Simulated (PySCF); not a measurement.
Polarisability and C₆ of Rn (radon, neutral)

[Rn], closed-shell 1S. All numbers are calculated (PySCF 2.14, a scalar-relativistic core potential, in aug-cc-pVQZ-PP with one added diffuse shell each of s, p, d, f, g type with ECP60MDF (8s8p6d4f3g, 117 functions)). Coupled (time-dependent) response in atomic units; α is the mean over directions.

```
 method  mean α (bohr³)  C₆ (like pair)  S(−4)
wB97X-V           33.86           411.7  196.8
```

S(−4) is the Cauchy moment in α(ω) = α(0) + S(−4) ω² + …

Reference α: 35 ± 2 bohr³ (recommended; Schwerdtfeger and Nagle, table of static dipole polarizabilities (2023 update)). Published C₆: 408.0 (Gould and Bucko (2016)).

α(iu) at wB97X-V:

| u (hartree) | α(iu) (bohr³) |
| --- | --- |
| 0 | 33.86 |
| 0.0500 | 33.38 |
| 0.100 | 32.04 |
| 0.200 | 27.83 |
| 0.300 | 23.20 |
| 0.500 | 15.83 |
| 0.750 | 10.32 |
| 1.00 | 7.242 |
| 1.50 | 4.216 |
| 2.00 | 2.829 |
| 3.00 | 1.582 |
| 5.00 | 0.7156 |

A single London oscillator, α(iu) = α/(1 + u²/ω²), gives C₆ = (3/4) ω α². Matching the computed C₆ needs ω = 4 × 411.7 / (3 × 33.86²) = 0.479 hartree.

Energies and moments cover only the electrons outside the core potential. Spin-orbit coupling, which splits the p, d and f shells strongly at this Z, is absent.
